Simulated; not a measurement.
Input (B97M-V/def2-TZVPD):

Input:
```yaml
crystal:
  periodic: [false, false, false]
  atoms:
    - {symbol: Si, position_ang: [-0.00000000, -0.00000000, -0.10099473]}
    - {symbol: H, position_ang: [0.00000000, 0.00000000, 1.41392619]}
basis:
  gaussian:
    orbitals: def2-TZVPD
hamiltonian:
  xc: {name: B97M-V}
total_charge: 1
output: {forces: true}
```

Output:

```
WARN dft: RAYON_NUM_THREADS=1 ignored (pool sized by the plan → 1); use --threads N
Functional definition: B97M-V
integrals: 0.01 GiB planned
326 factors; their error is unknown
mean field: 0.11 GiB planned
mean field evaluation 1: about -7880.3331 eV, gradient 1.2e1 eV
mean field evaluation 2: about -7880.7116 eV, gradient 7.1e0 eV
mean field evaluation 4: about -7880.9543 eV, gradient 3.1e-1 eV
mean field evaluation 8: about -7880.9511 eV, gradient 4.0e-4 eV
mean field -7880.95106897 eV, -289.6196098843 hartree, gradient 6.0e-5 eV, S^2 0.000000; 0 other end points of the search recorded, 0 dependent functions left out
the calculation of the forces begins
reference -7880.95110601 eV, -289.6196112452 hartree; 7, 7 occupied and 45, 45 virtual orbitals, 326 factors
Total energy: -7880.95110601 eV, -289.6196112452 hartree
Atom 0 at    -0.000000    -0.000000    -0.100995 Å, force     0.000000    -0.000000    -0.017874 eV/Å
Atom 1 at     0.000000     0.000000     1.413926 Å, force    -0.000000     0.000000     0.017874 eV/Å
Dipole moment:     0.000000    -0.000000     0.031025 e Å
```
